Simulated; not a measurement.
```yaml
crystal:
  periodic: [false, false, false]
  atoms:
    - {symbol: C, position_ang: [-0.746996, -1.222809, 0.064696]}
    - {symbol: C, position_ang: [0.404303, -0.319691, -0.189488]}
    - {symbol: F, position_ang: [1.396287, -0.984684, -0.781859]}
    - {symbol: Al, position_ang: [0.676005, 1.560047, 0.424503]}
    - {symbol: Cl, position_ang: [-0.268642, 1.033307, -1.637245]}
    - {symbol: H, position_ang: [-1.615445, -0.659371, 0.401710]}
    - {symbol: H, position_ang: [-1.001443, -1.825511, -0.809796]}
    - {symbol: H, position_ang: [-0.437858, -1.897845, 0.871041]}
    - {symbol: H, position_ang: [-0.445528, 2.095554, 1.404917]}
    - {symbol: H, position_ang: [2.122417, 2.169805, 0.254521]}
basis:
  gaussian: {orbitals: aug-cc-pVDZ}
total_charge: 1
magnetization: {spin_polarized: true, initial_magnetization: 1}
hamiltonian: {xc: {name: HF}}
correlation: {method: mp2, frozen_orbitals: {C: 0}}
accuracy: high
scf: {lower_state_search: full}
output: {forces: true}
```

```sh
$ dft run in.yaml --threads 4 --pin off --events-out ev --progress --plain --max-ram 10444MiB
```

Shortened log:

```
Functional definition: HF
Error: "frozen_orbitals" has no count for F
```

Problem. What is wrong with this run?

Solution. Frozen orbitals are typed for one element alone, and the program wants a count for each. The program refused the input.
